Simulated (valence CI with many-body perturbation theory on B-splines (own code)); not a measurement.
The numbers below are computed, except where a source is named.
**Og XXXVI: magnetic and hyperfine properties of the levels**

Level of theory: relativistic CI+MBPT: five valence electrons over a frozen Dirac-Fock core [Xe] 4f14 5d10, radial functions for each j: 7 s, 7 p, 7 d, 7 f, 4 g, 2 h, with the one-electron correlation potential Σ1 (screened to all orders), the two-electron term Σ2, the three-electron term Σ3, Breit, model QED; selected single and double excitations, second order for the rest, scaled by the run's own slope (own B-spline code, finite nucleus).

The last digits are not significant, and no measured levels were compared; by estimate large intervals hold to a few tenths of a per cent, small ones and those within an open d or f shell to about a per cent. Core correlation moves these levels by up to 20000 cm⁻¹, and in measured spectra 5 to 20 % of such shifts remained as error; rates that hang on mixing are uncertain with them. Among the levels kept, up to 370 cm⁻¹ of a level comes from second order outside the variational space, and about a tenth of that is noise between levels of different J, which matters for small intervals. The start configuration was taken from a lighter ion of the sequence.

A/g_I is the dipole constant over the nuclear g factor μ/I (μ in nuclear magnetons, uniformly magnetised nucleus), B/Q the quadrupole constant per barn. Both hold the static response of the core; the bare values leave it out. Large factors of s and p1/2 electrons are usually good to 5 to 10 %; those of open d and f shells near neutrality can be off by tens of per cent, and small factors of p3/2, d and f electrons come from cancelling terms and can be off by a factor of two or in sign, in half-filled shells by more. B is blank for J = 1/2, where it vanishes, and for nearly pure S terms. Energies count from the lowest level.

Levels are named by their leading jj configuration (3d3/2^4 stands for four electrons in 3d with j = 3/2), which in mixed levels can hold well under half, so a name can repeat and another be missing. Letters in brackets count levels of one name in rising energy.

```csv
Level,E (cm⁻¹),g,A/g_I (MHz),A/g_I bare,B/Q (MHz/b),B/Q bare
(5f5/2^5) J=5/2,0.0,0.760,9590,8190,-10500,-7950
(5f5/2^4 5f7/2) J=7/2 [a],81185,0.979,5290,5750,-8600,-6630
(5f5/2^4 5f7/2) J=5/2 [a],86694,0.916,6430,6780,-6520,-4570
(5f5/2^4 5f7/2) J=3/2 [a],90381,0.843,7580,7950,-3390,-2180
(5f5/2^4 5f7/2) J=1/2,98744,-0.057,25200,17500,,
(5f5/2^4 5f7/2) J=15/2,104920,0.991,4900,6090,3380,1490
(5f5/2^4 5f7/2) J=9/2 [a],106120,1.006,4650,5800,-3740,-3100
(5f5/2^4 5f7/2) J=11/2 [a],112190,1.000,4670,5940,-200,-576
(5f5/2^4 5f7/2) J=13/2,115740,0.992,4860,6070,-38.2,-702
(5f5/2^4 5f7/2) J=7/2 [b],120500,1.067,3480,5300,775,430
(5f5/2^4 6s) J=7/2,122390,0.618,-358000,-342000,-7260,-5530
(5f5/2^4 5f7/2) J=9/2 [b],131400,1.073,3260,5360,7670,5370
(5f5/2^4 6s) J=9/2,137540,0.946,348000,333000,-8140,-6230
(5f5/2^4 5f7/2) J=5/2 [b],137640,1.239,325,3930,2000,1140
(5f5/2^4 5f7/2) J=11/2 [b],144150,1.094,2960,5450,14600,10200
(5f5/2^4 5f7/2) J=3/2 [b],146710,1.493,-5170,214,6310,4320
(5f5/2^4 6s) J=3/2,149600,0.584,-636000,-606000,4940,3870
(5f5/2^4 6s) J=5/2,155420,1.136,641000,614000,6630,5180
(5f5/2^3 5f7/2^2) J=9/2 [a],177910,1.036,4220,4930,-6830,-5170
(5f5/2^3 5f7/2^2) J=5/2 [a],181600,0.918,6300,6820,-7210,-5190
(5f5/2^3 5f7/2^2) J=3/2 [a],187580,0.763,9210,7960,294,38.0
(5f5/2^3 5f7/2^2) J=7/2 [a],187650,1.072,3550,4560,561,402
(5f5/2^3 5f7/2^2) J=15/2 [a],188390,1.059,3570,5380,-985,-1500
(5f5/2^3 5f7/2^2) J=11/2 [a],188580,1.047,3890,5140,-4750,-3690
(5f5/2^4 5f7/2) J=7/2 [c],188960,1.246,-108,3690,15000,10300
(5f5/2^3 5f7/2^2) J=1/2,189690,0.206,19600,17100,,
(5f5/2^3 5f7/2^2) J=13/2 [a],192550,1.052,3740,5310,-3180,-2750
(5f5/2^3 5f7/2^2) J=17/2 [a],196570,1.020,4370,5590,7100,4680
(5f5/2^3 5f7/2^2) J=5/2 [b],198970,1.165,1870,3640,735,648
(5f5/2^3 5f7/2^2) J=7/2 [b],202070,0.986,4900,6300,-1220,-915
(5f5/2^4 6s) J=1/2,203220,2.368,3170000,3040000,,
(5f5/2^3 5f7/2^2) J=9/2 [b],203580,1.091,3070,4730,6290,4290
(5f5/2^3 5f7/2^2) J=3/2 [b],207680,1.592,-6530,-2380,4570,3180
(5f5/2^3 5f7/2^2) J=15/2 [b],208900,1.007,4620,5720,1520,1010
(5f5/2^3 5f7/2^2) J=9/2 [c],209140,1.032,4150,5560,-321,-321
(5f5/2^3 5f7/2^2) J=19/2,211870,1.030,4140,5590,10800,7230
(5f5/2^3 5f7/2 6s) J=9/2,212170,0.917,-133000,-126000,-5040,-3920
(5f5/2^3 5f7/2 6s) J=11/2,212390,1.045,212000,203000,-4490,-3640
(5f5/2^3 5f7/2^2) J=11/2 [b],212610,1.015,4410,5840,-623,-608
(5f5/2^3 5f7/2^2) J=21/2,213080,1.031,4120,5670,14200,9640
```

Run time: the run behind this needed 22 min (wall time) on one thread of Intel Xeon at 2.3 GHz. The host was shared with other jobs.
